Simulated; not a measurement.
Results of a calculation; reference values are marked as such.
All-electron atom: neutral berkelium in [Rn] 5f9 7s2.

Code: a radial shooting solver on a logarithmic mesh with Libxc functionals. Model: scalar-relativistic Kohn-Sham, PBE, spin-polarised, spherical densities, point nucleus; open shells are filled with parallel spins first (spin-orbit coupling, left out, can overturn this in heavy ions).

Energy parts (hartree):
| part | energy |
|---|---|
| total | -32077.5741 |
| kinetic | 38747.7399 |
| electron-nucleus | -82150.2519 |
| Hartree | 11845.2894 |
| exchange-correlation | -520.3516 |

Orbitals (lengths in bohr, moments of r in powers of bohr):
| orbital | occ. | eigenvalue (hartree) | <1/r> |
|---|---|---|---|
| 1s down | 1 | -4864.575 | 136.2 |
| 1s up | 1 | -4864.575 | 136.2 |
| 2s up | 1 | -928.3982 | 32.08 |
| 2s down | 1 | -928.3976 | 32.08 |
| 2p up | 3 | -754.7794 | 25.86 |
| 2p down | 3 | -754.7787 | 25.86 |
| 3s up | 1 | -238.3136 | 11.75 |
| 3s down | 1 | -238.2917 | 11.75 |
| 3p up | 3 | -190.7705 | 10.02 |
| 3p down | 3 | -190.7473 | 10.02 |
| 3d up | 5 | -153.1512 | 9.236 |
| 3d down | 5 | -153.1331 | 9.236 |
| 4s up | 1 | -62.54631 | 5.141 |
| 4s down | 1 | -62.53234 | 5.140 |
| 4p up | 3 | -47.06734 | 4.448 |
| 4p down | 3 | -47.05589 | 4.448 |
| 4d up | 5 | -32.75240 | 4.016 |
| 4d down | 5 | -32.73962 | 4.016 |
| 4f up | 7 | -18.00509 | 3.677 |
| 4f down | 7 | -17.98433 | 3.677 |
| 5s up | 1 | -14.19611 | 2.356 |
| 5s down | 1 | -14.12858 | 2.361 |
| 5p up | 3 | -9.30536 | 2.010 |
| 5p down | 3 | -9.21743 | 2.016 |
| 5d up | 5 | -4.50112 | 1.682 |
| 5d down | 5 | -4.39612 | 1.687 |
| 6s up | 1 | -2.04162 | 1.001 |
| 6s down | 1 | -1.94352 | 0.9917 |
| 6p up | 3 | -0.90162 | 0.7719 |
| 6p down | 3 | -0.83171 | 0.7571 |
| 5f up | 7 | -0.17256 | 1.102 |
| 7s up | 1 | -0.14912 | 0.3173 |
| 7s down | 1 | -0.13955 | 0.3071 |
| 5f down | 2 | -0.07214 | 1.073 |

The highest occupied level is 5f down at -1.963 eV. Spin moment in Bohr magnetons: 5. For comparison, the ionisation energy in NIST's Atomic Spectra Database is 6.198 eV (measured). In exact Kohn-Sham theory the highest level is minus the ionisation energy, but local and semilocal functionals leave it too shallow, through self-interaction and a potential that decays too fast; potentials with the right tail come closer.

Time and hardware: the calculation behind this took 0.39 s on one thread (processor not recorded).
